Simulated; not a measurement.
Reaction (ligand exchange at a B–Se bond): `B[Se]C(C)O` + H₂Te → `B[TeH]` + `CC(O)[SeH]`

Calculated with an electronic-structure code (gas phase, PBE0-D4/def2-TZVP geometries, no zero-point term in ΔE). CBS: MP2 limit from def2 TZ/QZ plus the TZ coupled-cluster correction, frozen cores. DFT in def2-TZVPP. B3LYP here is the variant with VWN-RPA as its local correlation; programs differ in this. def2 core potentials past Kr. For Se, Te outer-core shells are correlated without core-valence functions, which leaves a few kJ/mol of doubt a bond. Scalar relativity is left out up to krypton. One conformer a species, not always the lowest.

| species | B3LYP energy (Eh) |
| --- | --- |
| `B[Se]C(C)O` | -2582.17316 |
| H₂Te | -269.30622 |
| `B[TeH]` | -294.77230 |
| `CC(O)[SeH]` | -2556.69398 |

(1) Work out ΔE.

Largest T1 diagnostic among the species: 0.015.

Answers

(1) ΔE = (-294.77230) + (-2556.69398) − (-2582.17316) − (-269.30622) = 0.01310 Eh = +34.4 kJ/mol. CCSD(T)/CBS gives +31.6 kJ/mol.

Wall times of runs on species here: CCSD(T)/def2-TZVPP single point (4 runs), 0.75 s to 5.7 min each. They ran on 2 to 4 threads of Arm Neoverse V1 or Arm Neoverse V2 (where recorded). Some shared hosts; development build.
